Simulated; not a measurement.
Polarisability of the francium ion Fr3+, [Hg] 6p4, at imaginary frequency. All-electron calculation, scalar-relativistic Kohn-Sham, LDA (Slater exchange, Perdew-Wang correlation), spin-polarised, spherical densities, finite nucleus; open shells are filled with parallel spins first (spin-orbit coupling, left out, can overturn this in heavy ions); Fermi nuclear charge, rms radius 5.6951 fm. Program: a radial shooting solver on a logarithmic mesh with Libxc functionals. Response by self-consistent Sternheimer equations with the Hartree and adiabatic LDA kernel, the relativistic mass of each level held fixed and spin-orbit coupling left out.

w (hartree),alpha1(iw) (bohr^3)
0.00266,10.85
0.0143,10.85
0.0360,10.83
0.0697,10.77
0.118,10.63
0.186,10.32
0.280,9.719
0.413,8.698
0.605,7.193
0.892,5.364
1.35,3.578
2.12,2.138
3.59,1.099
6.94,0.4249
17.5,0.1012

Static values: alpha1 = 10.85 bohr^3 (1.608 angstrom^3; uncoupled 17.94). C6 = 82.03, triple-dipole C9 = 627.6 atomic units. One-pole (London) frequency 4 C6 / (3 alpha1^2) = 0.929 hartree, against 1.336 for minus the highest occupied eigenvalue.

Run time: the run behind this needed 3.9 s on one thread (processor not recorded).
